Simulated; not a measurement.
The numbers below are computed, except where a source is named.
Task: Ts, 117 electrons, occupied as [Rn] 5f14 6d10 7s2 7p5 (a chosen configuration; the ground configuration is not known). Level of theory: scalar-relativistic Kohn-Sham, BLYP, spin-unpolarised, spherical densities, point nucleus (a radial shooting solver on a logarithmic mesh with Libxc functionals). Some entries of the table are withheld. Estimate them.

orbital,occ.,eigenvalue (hartree),r(max) (bohr)
1s,2,-8095.118,(1)
2s,2,-1689.402,0.03082
2p,6,-1205.701,0.02997
3s,2,-457.5321,0.09057
3p,6,-329.7481,0.1018
3d,10,(2),0.08484
4s,2,-134.0773,0.2016
4p,6,-93.00596,0.2319
4d,10,-67.69581,0.2352
4f,14,-45.10013,0.1973
5s,2,-36.76025,0.4000
5p,6,-22.97697,0.4685
5d,10,-13.58924,0.5138
6s,2,-7.71514,0.7769
5f,14,-5.12625,0.5557
6p,6,-3.77240,0.9542
6d,10,-1.13329,1.181
7s,2,-0.92239,1.658
7p,5,-0.22011,2.374

Result: 
(1) 1s r(max) (bohr): 0.004490
(2) 3d eigenvalue (hartree): -263.0558

Run time: the run behind this took 0.21 s of wall time on one thread (processor not recorded).
